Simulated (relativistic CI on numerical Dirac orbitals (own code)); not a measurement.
Calculated levels, Db¹⁰¹⁺

Calculated at this level of theory: Dirac-Coulomb-Breit CI, separate exchange-only KLI orbitals for each configuration, model QED, unscaled Slater integrals (own radial code, finite nucleus).

Configuration list (outside the closed core 1s2): 2s2, 2s.2p, 2p2, 2p.3s, 2p.3p, 2s.3s, 2s.3p, 2s.3d, 2s.4s, 2s.4p, 2s.4d, 2s.4f, 3s2, 3s.3p, 3p2. Levels of other configurations are missing.

| No. | Configuration | Term | J | E (eV) | % | Landé g | jj configuration (%) |
| --- | --- | --- | --- | --- | --- | --- | --- |
| 1 | 2s2 | 1S | 0 | 0.0 | 99 |  | closed (99) |
| 2 | 2s.2p | 3P° | 0 | 316.8 | 100 |  | 2s 2p1/2 (100) |
| 3 | 2s.2p | 3P° | 1 | 357.6 | 68 | 1.220 | 2s 2p1/2 (100) |
| 4 | 2p2 | 3P | 0 | 872.9 | 66 |  | 2p1/2^2 (99) |
| 5 | 2s.2p | 3P° | 2 | 8411.4 | 100 | 1.413 | 2s 2p3/2 (100) |
| 6 | 2s.2p | 1P° | 1 | 8563.0 | 68 | 1.095 | 2s 2p3/2 (100) |
| 7 | 2p2 | 3P | 1 | 8881.4 | 100 | 1.434 | 2p1/2 2p3/2 (100) |
| 8 | 2p2 | 1D | 2 | 8893.3 | 66 | 1.081 | 2p1/2 2p3/2 (100) |
| 9 | 2p2 | 3P | 2 | 17017.9 | 66 | 1.254 | 2p3/2^2 (100) |
| 10 | 2p2 | 1S | 0 | 17130.8 | 67 |  | 2p3/2^2 (100) |
| 11 | 2s.3s | 3S | 1 | 26309.6 | 100 | 1.917 | 2s 3s (100) |
| 12 | 2s.3s | 1S | 0 | 26379.9 | 99 |  | 2s 3s (99) |
| 13 | 2s.3p | 3P° | 1 | 26444.3 | 66 | 1.249 | 2s 3p1/2 (99) |
| 14 | 2s.3p | 3P° | 0 | 26451.6 | 100 |  | 2s 3p1/2 (100) |
| 15 | 2p.3s | 3P° | 0 | 26686.2 | 100 |  | 2p1/2 3s (100) |
| 16 | 2p.3s | 3P° | 1 | 26689.2 | 66 | 1.250 | 2p1/2 3s (99) |
| 17 | 2p.3p | 3D | 1 | 26754.5 | 74 | 0.581 | 2p1/2 3p1/2 (100) |
| 18 | 2p.3p | 3P | 0 | 26870.3 | 66 |  | 2p1/2 3p1/2 (99) |
| 19 | 2s.3p | 3P° | 2 | 28855.1 | 100 | 1.445 | 2s 3p3/2 (100) |
| 20 | 2s.3p | 1P° | 1 | 28867.9 | 67 | 1.153 | 2s 3p3/2 (100) |
| 21 | 2s.3d | 3D | 1 | 28901.5 | 100 | 0.487 | 2s 3d3/2 (100) |
| 22 | 2s.3d | 3D | 2 | 28903.9 | 62 | 1.049 | 2s 3d3/2 (100) |
| 23 | 2p.3p | 3D | 2 | 29207.0 | 50 | 1.110 | 2p1/2 3p3/2 (99) |
| 24 | 2p.3p | 3P | 1 | 29210.1 | 50 | 1.486 | 2p1/2 3p3/2 (100) |
| 25 | 2s.3d | 3D | 3 | 29435.4 | 100 | 1.287 | 2s 3d5/2 (100) |
| 26 | 2s.3d | 1D | 2 | 29460.4 | 62 | 1.046 | 2s 3d5/2 (100) |
| 27 | 2p.3s | 3P° | 2 | 34862.7 | 100 | 1.430 | 2p3/2 3s (100) |
| 28 | 2p.3s | 1P° | 1 | 34878.3 | 67 | 1.081 | 2p3/2 3s (100) |
| 29 | 2p.3p | 3D | 2 | 34975.1 | 49 | 1.097 | 2p3/2 3p1/2 (100) |
| 30 | 2p.3p | 3P | 1 | 34975.8 | 50 | 1.419 | 2p3/2 3p1/2 (99) |
| 31 | 2s.4s | 3S | 1 | 35103.4 | 99 | 1.923 | 2s 4s (99) |
| 32 | 2s.4s | 1S | 0 | 35126.7 | 100 |  | 2s 4s (100) |
| 33 | 2s.4p | 3P° | 1 | 35154.1 | 67 | 1.261 | 2s 4p1/2 (100) |
| 34 | 2s.4p | 3P° | 0 | 35155.9 | 100 |  | 2s 4p1/2 (100) |
| 35 | 2s.4p | 3P° | 2 | 36150.6 | 100 | 1.456 | 2s 4p3/2 (100) |
| 36 | 2s.4p | 1P° | 1 | 36155.1 | 67 | 1.172 | 2s 4p3/2 (100) |
| 37 | 2s.4d | 3D | 1 | 36168.5 | 100 | 0.505 | 2s 4d3/2 (100) |
| 38 | 2s.4d | 3D | 2 | 36169.8 | 62 | 1.059 | 2s 4d3/2 (100) |
| 39 | 2s.4d | 3D | 3 | 36397.1 | 100 | 1.299 | 2s 4d5/2 (100) |
| 40 | 2s.4d | 1D | 2 | 36406.2 | 62 | 1.062 | 2s 4d5/2 (100) |
| 41 | 2s.4f | 3F° | 3 | 36407.2 | 58 | 1.013 | 2s 4f5/2 (100) |
| 42 | 2s.4f | 3F° | 2 | 36409.0 | 100 | 0.665 | 2s 4f5/2 (100) |
| 43 | 2s.4f | 3F° | 4 | 36514.0 | 100 | 1.220 | 2s 4f7/2 (100) |
| 44 | 2s.4f | 1F° | 3 | 36516.5 | 58 | 1.030 | 2s 4f7/2 (100) |
| 45 | 2p.3p | 3D | 3 | 37362.8 | 100 | 1.278 | 2p3/2 3p3/2 (100) |

Energies count from the lowest computed level; ° marks odd parity. Filled j subshells are mostly left out of the jj labels.

The mean weight of the leading LS term, summed over parents, in these 45 levels is 80 %, and that of the leading jj configuration (from the same eigenvectors) 100 %, so jj coupling describes them better and the LS labels are nominal.

At this charge energies of transitions that change n are usually good to better than 1 %, and those within a shell (Δn = 0) to a few per cent.

LS names give the leading component of a level, which can be under half, so a name can repeat, a term be missing and a line seem to break the LS rules.

The run behind this took 0.93 s of wall time on one thread (processor not recorded).
